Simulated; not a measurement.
Ge₂C₃, relaxed as a singlet with RKS PBE-D4/def2-SVP, starting from the GFN2-xTB geometry. Force threshold 0.02 eV/Å.

The structure comes from a short search, and lower isomers may exist.

Start:

```tsv
atom	x (Å)	y (Å)	z (Å)
Ge1	-1.2168	2.2765	-1.6611
Ge2	1.2348	-2.2488	1.6847
C3	0.5126	-0.9581	0.6834
C4	-0.0077	-0.0112	-0.0092
C5	-0.5229	0.9416	-0.6978
```

```json
{"step": "1", "energy (eV)": "-116106.6801", "largest force component (eV/Å)": "0.980", "SCF passes": "19"}
{"step": "2", "energy (eV)": "-116106.7083", "largest force component (eV/Å)": "0.097", "SCF passes": "22"}
{"step": "3", "energy (eV)": "-116106.7091", "largest force component (eV/Å)": "0.014", "SCF passes": "23"}
```

Force components are those of the run's own axes.

End:

Cartesian coordinates in Å:
```
Ge -1.230 2.292 -1.678
Ge 1.243 -2.272 1.695
C 0.521 -0.970 0.697
C -0.005 -0.008 -0.006
C -0.528 0.958 -0.708
```

By distances, no bond broke or formed. The bond that changes most is C3–C4, from 1.28 to 1.30 Å (atoms count from 1).

No frequencies were taken in this run, so the end may be a saddle point.

Run time 1.6 s (4 threads of Arm Neoverse V2 on a shared host).
